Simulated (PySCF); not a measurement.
Molecule: `C=CC(=O)OCC`, C$_{5}$H$_{8}$O$_{2}$.

Structure with atom numbers: `[CH2:1]=[CH:2][C:3](=[O:4])[O:5][CH2:6][CH3:7]` (H(Xn): hydrogen on atom n). Ha(C1) is cis to C3; Hb(C1) is trans to C3.

Geometry PBE0-D3(BJ)/def2-SVP throughout; GIAO in PySCF, gas phase, one conformer, non-relativistic; equivalent atoms averaged; functional PBE0.

(1) How do the absolute shieldings σ depend on the basis set? (a selection of nuclei; ppm; last column core-seconds on shared hosts with different chips, so compare them loosely)

(2) Which nucleus among those listed moves most, in ppm?

(3) Taking the largest basis, IGLO-III (325 functions), as the yardstick, rank the others by their worst heavy-atom deviation.

Results:

(1) 
```tsv
basis set	functions	C3	C1	C2	C6	O4	O5	Ha(C1)	H(C2)	H(C6)	core-s
STO-3G	43	120.8	124.2	125.7	180.9	-63.8	229.5	26.20	26.33	29.82	5.3
pcSseg-0	79	12.7	45.6	50.3	131.0	-112.9	122.4	25.44	26.47	28.74	6.3
6-31G	79	38.6	68.7	71.9	142.1	-63.6	126.8	25.35	26.06	28.44	11
6-31G*	114	39.4	65.0	70.6	136.8	-29.4	142.6	25.19	25.91	27.98	14
cc-pVDZ	138	36.1	63.4	67.4	137.6	-38.4	137.5	24.46	25.25	27.43	14
def2-SVP	138	33.7	60.5	65.3	136.0	-40.1	140.1	24.51	25.32	27.63	13
pcSseg-1	159	14.9	43.0	48.3	123.2	-72.3	113.2	24.31	25.07	27.35	13
aug-cc-pVDZ	233	30.8	62.5	66.2	135.7	-28.1	132.6	24.26	24.92	27.30	32
6-311+G(2d,p)	237	18.7	48.1	52.4	126.0	-55.6	113.1	24.50	25.11	27.51	44
def2-TZVP	265	17.4	46.9	51.2	124.8	-59.0	114.0	24.47	25.08	27.53	39
cc-pVTZ	322	19.0	48.6	53.1	126.3	-57.4	118.3	24.29	24.91	27.31	51
IGLO-III	325	11.5	40.6	45.0	120.9	-65.3	108.4	24.35	24.97	27.34	51
```

(2) O5 (ester alkoxy oxygen): from 108.4 ppm with IGLO-III to 229.5 ppm with STO-3G. The smallest spread is 1.56 ppm, at H(C2). Proton shifts span only some 12 ppm, so a few tenths of a ppm matter as much there as several ppm in carbon.

(3) def2-TZVP 6.3 ppm (265 functions), pcSseg-1 7.0 ppm (159 functions), 6-311+G(2d,p) 9.7 ppm (237 functions), cc-pVTZ 9.9 ppm (322 functions), 6-31G 28.1 ppm (79 functions), cc-pVDZ 29.1 ppm (138 functions), def2-SVP 31.8 ppm (138 functions), 6-31G* 35.9 ppm (114 functions), aug-cc-pVDZ 37.2 ppm (233 functions), pcSseg-0 47.6 ppm (79 functions), STO-3G 121.1 ppm (43 functions).

A small basis that lands close on one nucleus may do so by chance; judge by the trend and by all nuclei.
